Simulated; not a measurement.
Fr II, 86 electrons, occupied as [Rn].

Method: Dirac Kohn-Sham, PBE, spin-unpolarised, spherical densities, point nucleus; computed with a radial shooting solver on a logarithmic mesh with Libxc functionals.

Energy parts (Ry):
part                        energy
total                  -48657.2097
kinetic                 58061.2415
electron-nucleus      -124262.1682
Hartree                 18409.5252
exchange-correlation     -865.8083

Orbitals (lengths in bohr, moments of r in powers of bohr):
orbital,occ.,eigenvalue (Ry),<r^4>
1s1/2,2,-7439.293,2.618e-07
2s1/2,2,-1359.807,0.00003655
2p1/2,2,-1308.482,0.00002126
2p3/2,4,-1094.583,0.00003695
3s1/2,2,-335.6341,0.001308
3p1/2,2,-312.4220,0.001122
3p3/2,4,-263.8838,0.001681
3d3/2,4,-226.5114,0.001082
3d5/2,6,-216.4023,0.001218
4s1/2,2,-81.47574,0.02751
4p1/2,2,-71.21842,0.02851
4p3/2,4,-58.94002,0.04156
4d3/2,4,-42.42784,0.04556
4d5/2,6,-40.14459,0.05075
4f5/2,6,-18.56104,0.06265
4f7/2,8,-18.00113,0.06619
5s1/2,2,-16.61361,0.5620
5p1/2,2,-12.85324,0.7095
5p3/2,4,-10.22384,1.059
5d3/2,4,-4.81320,2.185
5d5/2,6,-4.44845,2.493
6s1/2,2,-2.46389,17.92
6p1/2,2,-1.52767,34.35
6p3/2,4,-1.18873,57.95

The highest occupied level is 6p3/2 at -16.174 eV. The density falls to 0.001 e/bohr^3 at r = 4.22 bohr. For comparison, the ionisation energy in NIST's Atomic Spectra Database is 22 eV (semi-empirical). In exact Kohn-Sham theory the highest level is minus the ionisation energy, but local and semilocal functionals leave it too shallow, through self-interaction and a potential that decays too fast; potentials with the right tail come closer.

Cost: the calculation behind this needed 0.2 s (wall time) on one thread (processor not recorded).
